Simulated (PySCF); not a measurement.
The aim was a calculation of H₅GeNZn, singlet, at a GFN2-xTB geometry (such geometries of metal compounds can be far from the true shape) with PySCF with BHANDHLYP/6-31G.

The PySCF input:
```python
from pyscf import gto, scf, dft

mol = gto.Mole()
mol.atom = '''
    Zn   -0.22685536    0.72783173   -0.52592554
    N     0.14433191    2.29010460   -1.39755029
    H    -0.22588893    3.18029933   -1.09525714
    H     0.18942226    2.34948717   -2.40521523
    Ge    0.15612393   -1.19192628    0.79702849
    H     1.08741501   -2.23097292    0.23651650
    H     0.76538093   -0.96839572    2.15338602
    H    -1.01695744   -2.05446081    1.16627654
'''
mol.basis = '6-31g'
mol.verbose = 4
mol.build()

mf = dft.RKS(mol)
mf.xc = '0.5*HF + B88, LYP'
mf.kernel()
```

The log (banner, timings and long lists left out):

```
PySCF version 2.14.0

[INPUT] verbose = 4
[INPUT] num. atoms = 8
[INPUT] num. electrons = 74
[INPUT] charge = 0
[INPUT] spin (= nelec alpha-beta = 2S) = 0
[INPUT] symmetry False subgroup None
[INPUT] Mole.unit = angstrom
[INPUT] Symbol           X                Y                Z      unit          X                Y                Z       unit  Magmom
[INPUT]  1 Zn    -0.226855360000   0.727831730000  -0.525925540000 AA   -0.428694500290   1.375402634468  -0.993855232514 Bohr   0.0
[INPUT]  2 N      0.144331910000   2.290104600000  -1.397550290000 AA    0.272747780935   4.327670490607  -2.640987293406 Bohr   0.0
[INPUT]  3 H     -0.225888930000   3.180299330000  -1.095257140000 AA   -0.426868212271   6.009894727838  -2.069736030574 Bohr   0.0
[INPUT]  4 H      0.189422260000   2.349487170000  -2.405215230000 AA    0.357956193296   4.439887284479  -4.545198055333 Bohr   0.0
[INPUT]  5 Ge     0.156123930000  -1.191926280000   0.797028490000 AA    0.295031469191  -2.252414229872   1.506165559576 Bohr   0.0
[INPUT]  6 H      1.087415010000  -2.230972920000   0.236516500000 AA    2.054916552641  -4.215927810121   0.446951408941 Bohr   0.0
[INPUT]  7 H      0.765380930000  -0.968395720000   2.153386020000 AA    1.446360338665  -1.830002691001   4.069309818267 Bohr   0.0
[INPUT]  8 H     -1.016957440000  -2.054460810000   1.166276540000 AA   -1.921771041939  -3.882368264552   2.203943246105 Bohr   0.0

nuclear repulsion = 383.570426349106
number of shells = 37
number of NR pGTOs = 222
number of NR cGTOs = 73
basis = 6-31g
ecp = {}

******** <class 'pyscf.dft.rks.RKS'> ********
method = RKS
initial guess = minao
damping factor = 0
level_shift factor = 0
DIIS = <class 'pyscf.scf.diis.CDIIS'>
diis_start_cycle = 1
diis_space = 8
diis_damp = 0
SCF conv_tol = 1e-09
SCF conv_tol_grad = None
SCF max_cycles = 50
direct_scf = True
direct_scf_tol = 1e-13
XC library pyscf.dft.libxc version 7.1.2
    S. Lehtola, C. Steigemann, M. J. T. Oliveira, and M. A. L. Marques,  SoftwareX 7, 1–5 (2018)
XC functionals = 0.5*HF + B88, LYP
    A. D. Becke,  Phys. Rev. A 38, 3098 (1988)
    C. Lee, W. Yang, and R. G. Parr,  Phys. Rev. B 37, 785 (1988)
    B. Miehlich, A. Savin, H. Stoll, and H. Preuss,  Chem. Phys. Lett. 157, 200 (1989)
radial grids:
    Treutler-Ahlrichs [JCP 102, 346 (1995); DOI:10.1063/1.469408] (M4) radial grids

becke partition: Becke, JCP 88, 2547 (1988); DOI:10.1063/1.454033
pruning grids: <function nwchem_prune>
grids dens level: 3
symmetrized grids: False
atomic radii adjust function: <function treutler_atomic_radii_adjust>
small_rho_cutoff = 0
Set gradient conv threshold to 3.16228e-05
Initial guess from minao.
tot grids = 104224
init E= -3990.25513236618
  HOMO = -0.520776020651762  LUMO = -0.23225877826305  gap/eV = 7.85095
cycle= 1 E= -3991.45452304294  delta_E= -1.2  |g|= 1.72  |ddm|= 2.98
  HOMO = -0.230424864264177  LUMO = -0.0644919361657075  gap/eV = 4.51526
cycle= 2 E= -3991.5166410152  delta_E= -0.0621  |g|= 1.46  |ddm|= 1.68
  HOMO = -0.463722748262243  LUMO = -0.108993659746416  gap/eV = 9.65267
cycle= 3 E= -3991.81297253369  delta_E= -0.296  |g|= 0.138  |ddm|= 0.891
  HOMO = -0.436988291870266  LUMO = -0.10368116582782  gap/eV = 9.06975
cycle= 4 E= -3991.8163455709  delta_E= -0.00337  |g|= 0.0225  |ddm|= 0.113
  HOMO = -0.442501050321084  LUMO = -0.101886418544263  gap/eV = 9.26860
cycle= 5 E= -3991.81646625759  delta_E= -0.000121  |g|= 0.00865  |ddm|= 0.0324
  HOMO = -0.441340794045516  LUMO = -0.101687514721196  gap/eV = 9.24244
cycle= 6 E= -3991.81647843426  delta_E= -1.22e-05  |g|= 0.00118  |ddm|= 0.00761
  HOMO = -0.441733775275967  LUMO = -0.101683540458725  gap/eV = 9.25324
cycle= 7 E= -3991.81647924622  delta_E= -8.12e-07  |g|= 0.00022  |ddm|= 0.00289
  HOMO = -0.441725874866262  LUMO = -0.101688779533374  gap/eV = 9.25288
cycle= 8 E= -3991.81647928505  delta_E= -3.88e-08  |g|= 3.15e-05  |ddm|= 0.000627
  HOMO = -0.44173104482426  LUMO = -0.101692759005197  gap/eV = 9.25291
cycle= 9 E= -3991.81647928597  delta_E= -9.29e-10  |g|= 5.67e-06  |ddm|= 0.000109
  HOMO = -0.441731783000819  LUMO = -0.101691325239868  gap/eV = 9.25297
Extra cycle  E= -3991.81647928597  delta_E= 1.82e-12  |g|= 3.26e-06  |ddm|= 1.37e-05
converged SCF energy = -3991.81647928597
```

Question: Diagnose this run.

Answer: The exchange weights add up to more than one. The run ends without an error, but with the wrong result: -3991.81648 Eh against -3913.35747 Eh for the correct input (-78.46 Eh). Signs: functional in use 0.5*HF + B88, LYP in place of bhandhlyp. Mend: '0.5*HF + 0.5*B88, LYP'.
```diff
 mf = dft.RKS(mol)
-mf.xc = '0.5*HF + B88, LYP'
+mf.xc = 'bhandhlyp'
 mf.kernel()
```
